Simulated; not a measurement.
Values are calculated unless marked as measured or tabulated.
Dispersion coefficients C6 (hartree bohr^6) between ground-configuration atoms and ions, from the Casimir-Polder integral (3/pi) of alpha_A(iw) alpha_B(iw). Code: a radial shooting solver on a logarithmic mesh with Libxc functionals. Model: scalar-relativistic Kohn-Sham, LB94 model potential, spin-unpolarised, spherical densities, finite nucleus; Fermi nuclear charge, rms radius of each element as measured or else 0.836 A^(1/3) + 0.57 fm. Response by self-consistent Sternheimer equations with the Hartree and adiabatic LDA kernel, the relativistic mass of each level held fixed and spin-orbit coupling left out. For heavy and open-shell atoms this level of theory can miss by tens of per cent.

C6       Rn    Fr+   Ra2+   Ac3+   Th4+   Pa5+
Rn    396.7
Fr+   281.4  203.5
Ra2+  213.3  156.5  121.7
Ac3+  168.6  125.1  98.07  79.60
Th4+  137.2  102.7  81.10  66.21  55.33
Pa5+  114.2  86.09  68.36  56.08  47.06  40.17

Static polarisabilities (bohr^3): Rn ([Rn]) 32.80, Fr+ ([Rn]) 19.90, Ra2+ ([Rn]) 13.64, Ac3+ ([Rn]) 10.04, Th4+ ([Rn]) 7.735, Pa5+ ([Rn]) 6.160. The combination rule 2 Ca Cb / ((alpha_b/alpha_a) Ca + (alpha_a/alpha_b) Cb) gives 97.97 for Ra2+-Ac3+, against 98.07 from the integral.

Time and hardware: 6 timed runs behind this took 0.69 to 0.8 s of wall time each (median 0.72 s), on one thread (processor not recorded).
